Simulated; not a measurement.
The bohrium ion Bh3+, 104 electrons, occupied as [Rn] 5f14 6d4 (the NIST ground configuration). All-electron calculation, Dirac Kohn-Sham, BP86, spin-unpolarised, spherical densities, finite nucleus; open shells fill j = l - 1/2 first; Fermi nuclear charge, rms radius 5.97 fm (estimated from 0.836 A^(1/3) + 0.57 fm). Program: a radial shooting solver on a logarithmic mesh with Libxc functionals.

Unscreened Slater integrals over Kohn-Sham orbitals (cm^-1). Large and small components are both included. Empty in this configuration: 6d5/2.

integral,value
"F0(6d3/2,6d3/2)",106710
"F2(6d3/2,6d3/2)",57257
"F0(6d3/2,5f7/2)",132170
"F2(6d3/2,5f7/2)",41304
"G3(6d3/2,5f7/2)",14674
"G5(6d3/2,5f7/2)",11475
"F0(6d3/2,6p3/2)",120070
"F2(6d3/2,6p3/2)",61078
"G1(6d3/2,6p3/2)",72755
"G3(6d3/2,6p3/2)",45562
"F0(6d3/2,5f5/2)",132610
"F2(6d3/2,5f5/2)",40298
"G1(6d3/2,5f5/2)",16233
"G3(6d3/2,5f5/2)",13679
"F0(6d3/2,6d5/2)",103770
"F2(6d3/2,6d5/2)",55578
"G2(6d3/2,6d5/2)",55360
"G4(6d3/2,6d5/2)",37119
"F0(5f7/2,5f7/2)",235780
"F2(5f7/2,5f7/2)",118920
"F4(5f7/2,5f7/2)",78643
"F6(5f7/2,5f7/2)",58171
"F0(5f7/2,6p3/2)",166770
"F2(5f7/2,6p3/2)",66698
"G2(5f7/2,6p3/2)",33990
"G4(5f7/2,6p3/2)",26549
"F0(5f7/2,5f5/2)",238810
"F2(5f7/2,5f5/2)",120430
"F4(5f7/2,5f5/2)",79669
"G2(5f7/2,5f5/2)",120130
"G4(5f7/2,5f5/2)",79505
"G6(5f7/2,5f5/2)",58830
"F0(5f7/2,6d5/2)",125990
"F2(5f7/2,6d5/2)",37119
"F4(5f7/2,6d5/2)",18478
"G1(5f7/2,6d5/2)",14380
"G3(5f7/2,6d5/2)",12243
"G5(5f7/2,6d5/2)",9664.5
"F0(6p3/2,6p3/2)",142020
"F2(6p3/2,6p3/2)",77898
"F0(6p3/2,5f5/2)",167670
"F2(6p3/2,5f5/2)",65636
"G2(6p3/2,5f5/2)",31902
"G4(6p3/2,5f5/2)",25174
"F0(6p3/2,6d5/2)",115630
"F2(6p3/2,6d5/2)",57129
"G1(6p3/2,6d5/2)",65076
"G3(6p3/2,6d5/2)",40856
"F0(5f5/2,5f5/2)",241970
"F2(5f5/2,5f5/2)",122120
"F4(5f5/2,5f5/2)",80846
"F0(5f5/2,6d5/2)",126370
"F2(5f5/2,6d5/2)",36168
"F4(5f5/2,6d5/2)",17742
"G1(5f5/2,6d5/2)",13086
"G3(5f5/2,6d5/2)",11390
"G5(5f5/2,6d5/2)",9056.7
"F0(6d5/2,6d5/2)",101130
"F2(6d5/2,6d5/2)",54348
"F4(6d5/2,6d5/2)",36424

The run behind this needed 0.29 s of wall time on one thread (processor not recorded).
